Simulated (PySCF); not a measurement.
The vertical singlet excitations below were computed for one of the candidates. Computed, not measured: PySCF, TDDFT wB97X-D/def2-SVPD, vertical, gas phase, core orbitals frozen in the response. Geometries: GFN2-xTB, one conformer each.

```
state  λ (nm)       f
   S1   198.1  0.0036
   S2   180.0   0.054
   S3   176.4  0.0088
   S4   160.9   0.023
   S5   153.5   0.016
   S6   152.8   0.014
   S7   150.3   0.026
   S8   148.7   0.029
```

Orbital energies (eV): HOMO-3 -11.86, HOMO-2 -11.11, HOMO-1 -10.55, HOMO -9.38, LUMO 1.74, LUMO+1 2.00, LUMO+2 2.21.

Question: Which candidate is it? All have the formula C3H9FSSi.
A. `FC[SiH2]CCS`
B. `CC(C)[Si@@H](F)S`
C. `FCSCC[SiH3]`

Answer: B. Its S1, at 6.26 eV, is the highest among the candidates; the nearest of the others has S1 at 6.00 eV. S1 is HOMO→LUMO (75%), HOMO→LUMO+3 (11%). Löwdin shares by element: HOMO sulfur 71%, silicon 10%, hydrogen 6% or more, carbon 4% or more; LUMO sulfur 29%, silicon 19%, hydrogen 13% or more, carbon 10% or more (atoms not listed hold the other 29%). At the same level the other candidates give, for their lowest levels:
- `FCSCC[SiH3]`: 207 nm (f 0.001); 180 nm (f 0.055); 174 nm (f 0.024); 164 nm (f 0.010); 158 nm (f 0.035); T1 5.59 eV; HOMO -8.91, LUMO 2.05 eV
- `FC[SiH2]CCS`: 223 nm (f 0.003); 196 nm (f 0.045); 168 nm (f 0.012); 164 nm (f 0.031); 162 nm (f 0.053); T1 5.18 eV; HOMO -8.67, LUMO 1.74 eV

The values belong to the conformer `[CH3:1][CH:2]([CH3:3])[Si@@H:4]([F:5])[SH:6]`: C1–C2–Si4–F5 -173°, H–S6–Si4–C2 -149°.
Triplets come from the Tamm–Dancoff approximation.

Time and hardware: 3 timed runs behind this (TDDFT wB97X-D/def2-SVPD; inputs of 15 atoms) took 52 to 79 s of wall time each, on one thread of Arm Neoverse N1 or Arm Neoverse V1. The hosts were shared with other jobs.
